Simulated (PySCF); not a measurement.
## Two-component Hartree-Fock for Ac+ (actinium, charge +1)

Start: [Rn] 7s2. Calculated with PySCF 2.14 in dyall-v2z: generalised Hartree-Fock with the X2C-1e Hamiltonian and a Gaussian nucleus; one run each with spin-orbit coupling (SO) switched off, then screened by Boettger's factors.

```csv
spinor shell,electrons,"ε, spin-free (eV)","ε, screened SO (eV)",weight of nominal j (screened SO),"rms radius, screened SO (bohr)"
1s1/2,2,-107419.5,-107355.2,1.000,0.0161
2s1/2,2,-20011.0,-19990.4,1.000,0.0650
2p1/2,2,-16848.9,-19232.5,1.000,0.0546
2p3/2,4,-16848.9,-15978.8,1.000,0.0638
3s1/2,2,-5078.3,-5071.5,1.000,0.166
3p1/2,2,-4180.8,-4728.0,1.000,0.158
3p3/2,4,-4180.8,-3975.7,1.000,0.176
3d3/2,4,-3339.3,-3429.9,1.000,0.153
3d5/2,6,-3339.3,-3274.3,1.000,0.158
4s1/2,2,-1311.9,-1309.6,1.000,0.359
4p1/2,2,-1013.6,-1155.2,1.000,0.359
4p3/2,4,-1013.6,-959.75,1.000,0.395
4d3/2,4,-689.98,-711.22,1.000,0.397
4d5/2,6,-689.98,-674.07,1.000,0.408
4f5/2,6,-341.75,-345.81,1.000,0.407
4f7/2,8,-341.75,-336.62,1.000,0.412
5s1/2,2,-301.00,-300.25,1.000,0.760
5p1/2,2,-208.05,-239.58,1.000,0.798
5p3/2,4,-208.05,-195.80,1.000,0.878
5d3/2,4,-100.24,-103.86,1.000,1.01
5d5/2,6,-100.24,-97.202,1.000,1.04
6s1/2,2,-57.542,-57.411,1.000,1.71
6p1/2,2,-32.652,-38.147,1.000,1.91
6p3/2,4,-32.652,-30.557,1.000,2.15
7s1/2,2,-10.688,-10.694,1.000,4.35
```

```tsv
quantity	spin-free	screened SO
E (hartree)	-25681.12012	-25748.29613
M_J	0	0
⟨J²⟩	0.000	0.000
⟨L²⟩	0.000	0.357
⟨S²⟩	0.000	0.357
```

Breit and QED terms are absent; they matter most for the inner s and p1/2 levels.

Densities and radii are taken from the X2C orbitals without a picture-change correction, which distorts them close to the nucleus.

Without spin-orbit coupling the j labels of p, d and f shells carry no meaning; the spin-free column gives the mean over the occupied spinors of each nl shell.

Of two timed runs behind this, the shorter took 40 s of wall time and the longer 56 s, on 4 threads of Arm Neoverse V1. The hosts were shared, so the times are rough. Work shared with other runs, such as the integrals, isn't counted.
